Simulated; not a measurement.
Results of a calculation; reference values are marked as such.
Te+, 51 electrons, occupied as [Kr] 4d10 5s2 5p3 (the NIST ground configuration). Code: a radial shooting solver on a logarithmic mesh with Libxc functionals. Model: Dirac Kohn-Sham, PBE, spin-unpolarised, spherical densities, point nucleus; open shells are shared between the two j in proportion to 2j + 1.

Normalised radial functions P(r) = r R(r) (large component), r in bohr:

r,4d3/2,5s1/2
0.003344,0.0001,0.0592
0.003893,0.0002,0.0659
0.004568,0.0002,0.0735
0.005318,0.0004,0.0809
0.006241,0.0005,0.0887
0.007266,0.0008,0.0958
0.008459,0.0012,0.1022
0.009926,0.0019,0.1076
0.01156,0.0028,0.1109
0.01345,0.0042,0.1114
0.01579,0.0063,0.1081
0.01838,0.0093,0.1002
0.02157,0.0141,0.0858
0.02511,0.0206,0.0655
0.02923,0.0299,0.0383
0.0343,0.0439,0.0023
0.03993,0.0625,-0.0376
0.04686,0.0892,-0.0828
0.05455,0.1233,-0.1244
0.06351,0.1672,-0.1589
0.07453,0.2253,-0.1798
0.08676,0.2914,-0.1774
0.101,0.3662,-0.1474
0.1185,0.4487,-0.0838
0.138,0.5219,0.0028
0.1619,0.5796,0.1079
0.1885,0.6001,0.2002
0.2195,0.5704,0.2599
0.2575,0.4695,0.2622
0.2998,0.3004,0.1929
0.349,0.0649,0.0585
0.4096,-0.2334,-0.1239
0.4768,-0.5307,-0.2894
0.5596,-0.8129,-0.3983
0.6514,-1.0096,-0.3965
0.7584,-1.1071,-0.2768
0.89,-1.0940,-0.0445
1.036,-0.9875,0.2277
1.216,-0.8107,0.5029
1.415,-0.6186,0.6997
1.648,-0.4351,0.8017
1.934,-0.2738,0.7995
2.251,-0.1600,0.7088
2.621,-0.0839,0.5632
3.075,-0.0372,0.3919
3.58,-0.0149,0.2461
4.201,-0.0047,0.1318
4.891,-0.0013,0.0632
5.694,-0.0003,0.0258
6.682,0.0000,0.0082
7.779,0.0000,0.0022
9.056,0.0000,0.0005
10.63,0.0000,0.0001
12.37,0.0000,0.0000
14.52,0.0000,0.0000
16.9,0.0000,0.0000

4d3/2: eigenvalue -51.513 eV, 1 radial node at r = 0.362 bohr, <r> = 0.964 bohr, 90 % of the charge inside 1.48 bohr. 5s1/2: eigenvalue -23.426 eV, 4 radial nodes at r = 0.0346, 0.137, 0.368, 0.913 bohr, <r> = 2.03 bohr, 90 % of the charge inside 2.96 bohr.

The run behind this took 0.19 s of wall time on one thread (processor not recorded).
